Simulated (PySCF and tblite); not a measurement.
Results of a calculation; reference values are marked as such.
C7H12O, numbered as in [CH3:1][O:2][C@@H:3]1[CH2:4][C@H:5]2[CH2:6][C@@H:7]1[CH2:8]2.

Conformers came from 60 starts (ETKDG and KDG, MMFF94s, GFN2-xTB); geometries are GFN2-xTB. Weights use B3LYP-D3(BJ)/pcSseg-1 (IEF-PCM, dichloromethane) energies plus GFN2-xTB zero-point and thermal terms (modes under about 100 cm⁻¹ blended into free rotors). Symmetry numbers and mirror images are counted. Conformers within 3 kcal/mol (GFN2-xTB free energy) were kept, 10 at most. GIAO shieldings: B3LYP/pcSseg-1 (IEF-PCM, dichloromethane). Shifts are against TMS (¹H), TMS (¹³C) at the same level; of two unlike H on one atom, a is the less shielded. (PySCF 2.14, tblite 0.8.)

Task: List the conformer-averaged shifts at 298.15 K.

Result: ¹H: 3.96 (H3, 1H), 3.63 (H1, 3H), 2.55 (H7, 1H), 2.36 (H5, 1H), 2.02 (H4a, 1H), 1.67 (H6a, 1H), 1.60 (H8a, 1H), 1.42 (H4b, 1H), 1.29 (H8b, 1H), 0.86 (H6b, 1H) ppm. ¹³C: 88.0 (C3), 60.4 (C1), 45.8 (C7), 41.5 (C5), 41.1 (C4), 40.5 (C6), 37.4 (C8) ppm.

Task: How do the conformers differ?

Result: Torsions listed: C1–O2–C3–C4. The 4-ring runs over atoms 5–6–7–8. The 5-ring runs over atoms 3–4–5–6–7.
| conformer | shape | weight % |
| --- | --- | --- |
| 1 | 4-ring puckered (ring torsions 34, -34, 34, -34°); 5-ring envelope (ring torsions -45, 67, -67, 44, 0°); -175° | 57.1 |
| 2 | 4-ring puckered (ring torsions 34, -34, 34, -34°); 5-ring envelope (ring torsions -44, 67, -67, 45, 0°); -79° | 42.9 |

| signal | 1 | 2 | average |
| --- | --- | --- | --- |
| H1 | 3.63 | 3.64 | 3.63 |
| H3 | 3.99 | 3.91 | 3.96 |
| H4a | 2.12 | 1.88 | 2.02 |
| H4b | 1.36 | 1.50 | 1.42 |
| H5 | 2.32 | 2.43 | 2.36 |
| H6a | 1.72 | 1.62 | 1.67 |
| H6b | 0.85 | 0.89 | 0.86 |
| H7 | 2.71 | 2.34 | 2.55 |
| H8a | 1.59 | 1.62 | 1.60 |
| H8b | 1.26 | 1.33 | 1.29 |
| C1 | 60.5 | 60.3 | 60.4 |
| C3 | 88.0 | 88.0 | 88.0 |
| C4 | 42.3 | 39.4 | 41.1 |
| C5 | 41.2 | 41.9 | 41.5 |
| C6 | 40.5 | 40.4 | 40.5 |
| C7 | 43.4 | 49.0 | 45.8 |
| C8 | 36.9 | 38.2 | 37.4 |

Task: Which signal moves most, for its nucleus, between 180 and 400 K through the change of populations alone?

Result: C7: 45.5 ppm at 180 K, 45.6 ppm at 230 K, 45.8 ppm at 298.15 K, 45.8 ppm at 330 K, 45.9 ppm at 400 K.

Shifts are unscaled: against experiment ¹³C can be off by 15 ppm or more and ¹H by 0.8 ppm.

The calculation behind this (20 atoms in its input) took 51 s of wall time on one thread of Arm Neoverse V2. The host was shared with other jobs.
